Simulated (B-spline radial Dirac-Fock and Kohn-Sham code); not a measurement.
## Magnetic form factor of the 5f shell of U

System: atomic uranium in the configuration [Rn] 5f3 6d1 7s2.

Level of theory: Dirac-Fock orbitals of the configuration average with a finite nucleus; an atomic code on a B-spline grid. ⟨j_K⟩ is the integral of the 5f radial density with the spherical Bessel function j_K(4πsr), s = sin θ/λ.

| s (Å⁻¹) | ⟨j0⟩ | ⟨j2⟩ | ⟨j4⟩ | ⟨j6⟩ |
| --- | --- | --- | --- | --- |
| 0 | 1.0000 | 0.0000 | 0.0000 | 0.0000 |
| 0.05 | 0.9539 | 0.0182 | 0.0002 | 0.0000 |
| 0.1 | 0.8315 | 0.0639 | 0.0025 | 0.0001 |
| 0.15 | 0.6685 | 0.1182 | 0.0097 | 0.0007 |
| 0.2 | 0.4999 | 0.1647 | 0.0225 | 0.0026 |
| 0.25 | 0.3487 | 0.1950 | 0.0391 | 0.0064 |
| 0.3 | 0.2253 | 0.2076 | 0.0568 | 0.0120 |
| 0.35 | 0.1318 | 0.2051 | 0.0732 | 0.0191 |
| 0.4 | 0.0656 | 0.1915 | 0.0866 | 0.0271 |
| 0.45 | 0.0220 | 0.1709 | 0.0961 | 0.0351 |
| 0.5 | -0.0043 | 0.1468 | 0.1015 | 0.0427 |
| 0.6 | -0.0226 | 0.0980 | 0.1016 | 0.0549 |
| 0.7 | -0.0174 | 0.0571 | 0.0913 | 0.0618 |
| 0.8 | -0.0050 | 0.0279 | 0.0756 | 0.0634 |
| 0.9 | 0.0067 | 0.0098 | 0.0585 | 0.0608 |
| 1 | 0.0149 | 0.0002 | 0.0425 | 0.0551 |
| 1.1 | 0.0193 | -0.0036 | 0.0289 | 0.0478 |
| 1.2 | 0.0204 | -0.0037 | 0.0182 | 0.0399 |
| 1.4 | 0.0170 | 0.0006 | 0.0049 | 0.0249 |
| 1.6 | 0.0109 | 0.0055 | -0.0004 | 0.0134 |

Radial moments of the shell: ⟨r²⟩ = 2.583, ⟨r⁴⟩ = 15.19, ⟨r⁶⟩ = 192.7 in powers of bohr.

Values without a named source are computed, but for edge energies of neutral atoms, which are taken from tables.
